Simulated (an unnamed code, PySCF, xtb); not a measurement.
Energy difference 5 R1 + R2 → P1 + P2 + 2 P3 + 2 P4, each structure at its B3LYP-D3(BJ)/def2-TZVP stationary point, reached from a drawn start (curvature not checked).
P1: CH4 (SMILES C), charge 0, multiplicity 1.
R1, H2 (SMILES [H][H]) (charge 0, multiplicity 1):
```xyz
2

H      0.0000     0.0000     0.3720
H      0.0000     0.0000    -0.3720
```
P2, H2O (SMILES O) (charge 0, multiplicity 1):
```csv
atom,x (Å),y (Å),z (Å)
O,0.0000,0.0000,0.3896
H,0.0000,0.7650,-0.1949
H,0.0000,-0.7650,-0.1949
```
P3, HF (SMILES F) (charge 0, multiplicity 1):
```xyz
2

F      0.000     0.000     0.462
H      0.000     0.000    -0.462
```
P4, SiH4 (SMILES [SiH4]) (charge 0, multiplicity 1):
```xyz
5

Si     0.00000     0.00000     0.00000
H      0.85468     0.85468     0.85468
H     -0.85468    -0.85468     0.85468
H     -0.85468     0.85468    -0.85468
H      0.85468    -0.85468    -0.85468
```
R2, CH6F2OSi2 (SMILES C[Si](F)(F)O[SiH3]) (charge 0, multiplicity 1, Z-matrix in Å and degrees):
```
O
Si 1 1.6100
F 2 1.5935 1 108.91
F 2 1.5937 3 105.62 1 -116.85
Si 1 1.6457 2 151.06 3 -57.59
H 5 1.4774 1 107.65 2 174.84
H 5 1.4787 6 109.92 1 -119.41
H 5 1.4788 6 109.96 7 -120.97
C 2 1.8367 3 110.55 4 -119.60
H 9 1.0909 2 110.81 3 58.27
H 9 1.0911 10 108.34 2 121.41
H 9 1.0911 10 108.34 11 117.17
```

| level | reaction energy (kcal/mol) | minus CCSD(T)/cc-pV(T+d)Z |
|---|---|---|
| GFN1-xTB | 96.67 | -2.73 |
| HF/cc-pV(D+d)Z | 72.59 | -26.81 |
| HF/cc-pV(T+d)Z | 94.72 | -4.68 |
| HF/cc-pV(Q+d)Z | 95.63 | -3.77 |
| BLYP-D4/def2-TZVPP | 100.40 | 1.00 |
| revPBE/def2-TZVPP | 85.38 | -14.02 |
| revPBE-D3(BJ)/def2-TZVPP | 90.72 | -8.68 |
| B3LYP-D3(BJ)/def2-TZVPP | 98.30 | -1.10 |
| PBE0/def2-TZVPP | 88.56 | -10.84 |
| PBE0-D3(BJ)/def2-TZVPP | 91.07 | -8.33 |
| BHLYP/def2-TZVPP | 95.83 | -3.57 |
| BHLYP-D3(BJ)/def2-TZVPP | 99.98 | 0.58 |
| CAM-B3LYP/def2-TZVPP | 96.79 | -2.62 |
| CAM-B3LYP-D4/def2-TZVPP | 100.24 | 0.84 |
| wB97X-V/def2-TZVPP | 97.69 | -1.71 |
| B2PLYP/def2-TZVPP | 97.92 | -1.48 |
| B2PLYP-D3(BJ)/def2-TZVPP | 100.47 | 1.07 |
| SCS-MP2/cc-pV(D+d)Z | 83.79 | -15.61 |
| CCSD/cc-pV(T+d)Z | 97.23 | -2.17 |
| CCSD(T)/cc-pV(T+d)Z | 99.40 | 0.00 |

 The comparison column counts from a level with limits of its own.

P less R. No zero-point or thermal terms. One arrangement of each flexible species, with no search for the lowest.

Cores are frozen in the correlated methods.

Run with the unnamed code with Gaussian orbitals; PySCF for the D3/D4 terms; xtb for the GFN methods. No computed number here is a measurement.
